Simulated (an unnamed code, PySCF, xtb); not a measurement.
Reaction R1 + R2 → P1, each structure at its B3LYP-D3(BJ)/def2-TZVP stationary point, reached from a drawn start (curvature not checked).
R1: C6H6 (SMILES c1ccccc1), charge 0, multiplicity 1.
R2, H2O (SMILES O) (charge 0, multiplicity 1):
```xyz
3

O      0.0000     0.0000     0.3896
H      0.0000     0.7650    -0.1949
H      0.0000    -0.7650    -0.1949
```
P1, C6H8O (SMILES O.c1ccccc1) (charge 0, multiplicity 1, Z-matrix in Å and degrees):
```
C
H 1 1.0826
C 1 1.3911 2 119.97
H 3 1.0821 1 120.02 2 -0.39
C 3 1.3905 4 120.01 1 179.74
H 5 1.0823 3 119.99 4 0.15
C 1 1.3915 2 119.99 3 179.96
H 7 1.0823 1 120.02 2 0.24
C 7 1.3905 8 119.99 1 -179.89
H 9 1.0821 7 120.01 8 0.15
C 9 1.3911 10 120.02 7 -179.74
H 11 1.0826 9 119.97 10 -0.39
H 1 2.7539 2 103.77 3 -93.22
O 13 0.9638 1 140.87 2 162.53
H 14 0.9638 13 103.18 1 9.11
```

P less R. No zero-point or thermal terms. One arrangement of each flexible species, with no search for the lowest. No counterpoise correction.

Codes used: unnamed code (Gaussian basis) for Hartree–Fock, density functionals and correlated methods; PySCF for the D3/D4 terms; xtb for the GFN methods. No computed number here is a measurement.

One of these levels gives -155.8 meV for the reaction energy. Which one is it?
A. SVWN5/def2-TZVPPD
B. HF/aug-cc-pVQZ
C. r2SCAN-D4/def2-TZVPPD
D. GFN1-xTB

C, r2SCAN-D4/def2-TZVPPD. The others give -75.4 (GFN1-xTB), -4.9 (HF/aug-cc-pVQZ), -207.1 (SVWN5/def2-TZVPPD)

The unnamed code is a first-principles code.
